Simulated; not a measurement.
Valence configurations of At I. All-electron calculation, scalar-relativistic Kohn-Sham, PBE, spin-polarised, spherical densities, point nucleus; open shells are filled with parallel spins first (spin-orbit coupling, left out, can overturn this in heavy ions). Program: a radial shooting solver on a logarithmic mesh with Libxc functionals. Energies are relative to [Hg] 6p5; eigenvalues in eV for spin up.

valence,E (eV),moment (Bohr magnetons),e(4f),e(5d),e(6p),e(6s)
[Hg] 6p5,0.000,1,-194.48,-39.657,-6.936,-19.612
[Xe] 4f14 5d9 6s2 6p6,34.683,1,-201.14,-44.615,-7.697,-21.405
[Xe] 4f13 5d10 6s2 6p6,197.78,1,-216.73,-46.389,-7.705,-21.521
[Xe] 4f14 5d9.5 6s2 6p5.5,16.968,1,-197.81,-42.145,-7.321,-20.520
[Xe] 4f14 5d10 6s1 6p6,12.822,1,-196.23,-41.314,-7.551,-20.686
[Xe] 4f14 5d10 6s1.5 6p5.5,6.390,1,-195.36,-40.490,-7.245,-20.153

NIST lists [Hg] 6p5 as the ground configuration; this level of theory agrees among the configurations tried. The energies are those of spherical high-spin densities, not of single terms.

Cost: 6 timed runs behind this took 0.33 to 0.36 s of wall time each (median 0.34 s), on one thread (processor not recorded).
